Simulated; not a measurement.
Geometry optimisation, DFT PBE, scalar-relativistic, plane waves, PAW.

The input (input.yaml):

```yaml
accuracy: low
crystal:
  lattice:
    - [0.0, 5.43, 5.43]
    - [5.43, 0.0, 5.43]
    - [5.43, 5.43, 0.0]
  atoms:
    - { symbol: Si, position: [0.0, 0.0, 0.0] }
    - { symbol: Si, position: [0.125, 0.125, 0.125] }
    - { symbol: Si, position: [0.0, 0.0, 0.5] }
    - { symbol: Si, position: [0.125, 0.125, 0.625] }
    - { symbol: Si, position: [0.0, 0.5, 0.0] }
    - { symbol: Si, position: [0.125, 0.625, 0.125] }
    - { symbol: Si, position: [0.0, 0.5, 0.5] }
    - { symbol: Si, position: [0.125, 0.625, 0.625] }
    - { symbol: Si, position: [0.5, 0.0, 0.0] }
    - { symbol: Si, position: [0.625, 0.125, 0.125] }
    - { symbol: Si, position: [0.5, 0.0, 0.5] }
    - { symbol: Si, position: [0.625, 0.125, 0.625] }
    - { symbol: Si, position: [0.5, 0.5, 0.0] }
    - { symbol: Si, position: [0.625, 0.625, 0.125] }
    - { symbol: Si, position: [0.5, 0.5, 0.5] }
    - { symbol: Si, position: [0.625, 0.625, 0.625] }
    - { symbol: P, position: [0.8718188, 0.3822022, 0.3685943], spin: 1.0 }
magnetization:
  spin_polarized: true
basis:
  ecutwfc: 420.0
kpoints:
  mp_grid: { grid: [2, 2, 2] }
hamiltonian:
  xc: pbe
  pseudopotentials: { kind: paw, paw: { folder: soft_1 } }
scf:
  occupations: { method: fermi_dirac, width: 0.02 }
  lower_state_search: "off"
relax:
  f_tol: 0.08
  max_steps: 25
  adjacent_minimum: "off"
output:
  write_density: true
  write_potential: true
  elf: true
  volumetric_format: npy
```

Launched with:

```bash
$ dft run input.yaml --threads 1 --pin off --max-ram 3072MiB --backend cpu --events-out ev --progress --plain --runs-dir out
```

Problem. Where does it end, and by what steps?

Solution. It converged. The force dipped under the threshold on the way, but the program's further checks kept it going. Limits of this set-up: coarse k mesh, a small cell, in which the defect meets its images, low accuracy level. After 6 steps the energy has fallen by 0.116 eV; Si14 moved furthest, 0.06 Å.

| step | energy less start (eV) | largest force component (eV/Å) | accepted |
| --- | --- | --- | --- |
| 0 | 0.0000 | 0.779 | yes |
| 1 | -0.1062 | 0.218 | yes |
| 2 | -0.1151 | 0.030 | yes |
| 3 | -0.1153 | 0.028 | yes |
| 4 | -0.1156 | 0.019 | yes |
| 5 | -0.1158 | 0.028 | yes |
| 6 | -0.1160 | 0.023 | yes |

```xyz
17
Lattice="0.0000 5.4300 5.4300 5.4300 0.0000 5.4300 5.4300 5.4300 0.0000" Properties=species:S:1:pos:R:3
Si 0.009 -0.005 -0.008
Si 1.311 1.362 1.354
Si 2.706 2.726 -0.010
Si 4.077 4.102 1.357
Si 2.702 -0.020 2.732
Si 4.078 1.365 4.121
Si 5.444 2.727 2.728
Si 6.794 4.069 4.071
Si 0.012 2.725 2.723
Si 1.357 4.077 4.071
Si 2.710 5.424 2.722
Si 4.078 6.788 4.041
Si 2.706 2.727 5.418
Si 4.079 4.016 6.780
Si 5.447 5.410 5.416
Si 6.820 6.790 6.784
P 4.048 6.753 6.810
```

Run time: 3 min on 1 thread of Arm Neoverse V1 (shared host), peak memory 0.68 GiB.
